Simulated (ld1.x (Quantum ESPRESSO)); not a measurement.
# Pseudopotential generation for arsenic: ultrasoft, LDA (PZ), scalar-relativistic.

ld1.x (Quantum ESPRESSO) 7.5 was run on this input:

```
&input
   title='As', zed=33., rel=1, dft='PZ', iswitch=3,
   config='[Ar] 3d10 4s1 4p4 4d-2',
   nld=3, rlderiv=2.40, eminld=-3.0, emaxld=5.0, deld=0.02
 /
 &inputp
   pseudotype=3, tm=.true., lloc=-1, rcloc=1.95,
   nlcc=.true., new_core_ps=.true., rcore=1.20,
   which_augfun='PSQ', rmatch_augfun=0.90,
   file_pseudopw='As.UPF', file_wfcaegen='ae.wfc', file_wfcncgen='nc.wfc', file_beta='beta', file_chi='chi', file_wfcusgen='us.wfc'
 /
5
4S  1  0   1.00   0.00  1.10  1.55  0.0
4S  1  0   0.00   0.65  1.10  1.55  0.0
4P  2  1   4.00   0.00  1.95  2.20  0.0
4P  2  1   0.00   0.90  1.95  2.20  0.0
4D  3  2  -2.00   0.40  1.35  1.75  0.0
 &test
   configts(1)='4s1 4p4'
 /
```

Command:

```bash
ld1.x < As.in > As.out
```

Resulting log (shortened: banner, matrices, multipoles, cross overlaps and the repeated all-electron block are left out):

```
[... start of the log left out ...]
     s(2P/2P) =  1.000000  <r> =   0.1774  <r2> =    0.0385  r(max) =   0.1358
     s(3S/3S) =  1.000000  <r> =   0.5994  <r2> =    0.4143  r(max) =   0.5239
     s(3P/3P) =  1.000000  <r> =   0.6178  <r2> =    0.4489  r(max) =   0.5239
     s(3D/3D) =  1.000000  <r> =   0.6774  <r2> =    0.5803  r(max) =   0.4740
     s(4S/4S) =  1.000000  <r> =   1.9071  <r2> =    4.1905  r(max) =   1.5936
     s(4P/4P) =  1.000000  <r> =   2.4739  <r2> =    7.2411  r(max) =   1.9464

     ------------------------ End of All-electron run ------------------------

     --------------------- Generating US pseudopotential ---------------------

      Generating local potential from pseudized AE potential:
      Matching radius rcloc =   1.9500

      Local pseudo, rcloc= 1.971 Estimated cut-off energy=     6.33 Ry

      Computing core charge for nlcc:

       r > 1.21 : true rho core
      Core charge pseudized with two Bessel functions
      Integrated core pseudo-charge :  10.94
      Wfc-us  4S rcutus= 1.535  Estimated cut-off energy=    18.58 Ry
      Wfc-us  4S rcutus= 1.535  Estimated cut-off energy=    21.30 Ry
      Wfc-us  4P rcutus= 2.178  Estimated cut-off energy=    16.08 Ry
      Wfc-us  4P rcutus= 2.178  Estimated cut-off energy=    20.02 Ry
      Wfc-us  4D rcutus= 1.739  Estimated cut-off energy=    34.04 Ry

     Q pseudized with Bessel functions
     Expected ecutrho=     634.7734 due to l1=  2   l2=  2

 %%%%%%%%%%%%%%%%%%%%%%%%%%%%%%%%%%%%%%%%%%%%%%%%%%%%%%%%%%%%%%%%%%%%%%%%%%%%%%
     Error in routine chargeps (1):
     negative rho
 %%%%%%%%%%%%%%%%%%%%%%%%%%%%%%%%%%%%%%%%%%%%%%%%%%%%%%%%%%%%%%%%%%%%%%%%%%%%%%

     stopping ...
```

The run stopped because the spherical valence density built from the smooth waves and the augmentation charge turned negative at some radius.

The run took about 0.09 s on one core of a shared server CPU.
